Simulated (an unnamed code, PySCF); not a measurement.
**One recipe, two programs**

Each step was found twice, by two independent programs: unnamed code (Cholesky-factored integrals) and PySCF 2.14 (density fitting with its default auxiliary sets, JK sets also for MP2 and CCSD(T)), each with its own PBE0-D4/def2-TZVP structures. Gas-phase electronic energies, without zero-point energy, by CCSD(T) at an estimated basis limit (MP2 extrapolated from triple and quadruple zeta, plus CCSD(T) − MP2 in triple zeta); def2-TZVPP and QZVPP, frozen cores, on PBE0-D4/def2-TZVP structures. Extrapolation: Hartree–Fock as exp(−7.88 √X), correlation as X^−2.97. Barriers and step energies count from each program's own start structure, in kcal/mol.

| step | barrier, the unnamed code | barrier, PySCF | step energy, the unnamed code | step energy, PySCF |
| --- | --- | --- | --- | --- |
| BH₂Cl ([BH2][Cl]) + HF → BH₂F ([BH2][F]) + HCl | 13.18 | 13.08 | -10.12 | -9.89 |
| SiCl₂ + H₂O → SiH₂Cl₂O ([OH][SiH]([Cl])[Cl]) | 32.03 | 32.06 | -49.08 | -48.62 |
| GeH₄ + NH₃ → GeNH₅ ([NH2][GeH3]) + H₂ | 55.92 | 55.86 | 7.00 | 7.08 |
| CH₇NSi ([CH3][SiH2][NH2]) + HF → SiNH₄F ([NH2][SiH2][F]) + CH₄ | 41.45 | 41.34 | -28.69 | -27.74 |
| AlHOF₂ ([OH][Al]([F])[F]) + H₂S → AlHSF₂ ([F][Al]([F])[SH]) + H₂O (still joined by a long Al–O bond) | 11.59 | 11.27 | -5.30 | -5.69 |

Where do the two programs differ most in the barrier, and how do such differences compare with 1 kcal/mol (0.043 eV)?

For AlHOF₂ ([OH][Al]([F])[F]) + H₂S → AlHSF₂ ([F][Al]([F])[SH]) + H₂O (still joined by a long Al–O bond), by 0.32 kcal/mol. All differences lie under 1 kcal/mol.

The T1 diagnostic stays at or below 0.014. The restricted Hartree–Fock reference is unstable towards an unrestricted one at one or more of these structures. The filled d shells of Ge are correlated in sets not built for that, so values that involve them are less sure.

Labels in which every atom is bracketed show which atoms are joined, not bond orders.

Wall times with 6 to 12 atoms in the input, where recorded: CCSD(T)/def2-TZVPP in the unnamed code (15 runs), 6.5 s to 1.7 min each on 2 to 4 threads. They ran on various AMD EPYC and Arm Neoverse processors (where recorded). Some hosts were shared, and the unnamed code was a development build.
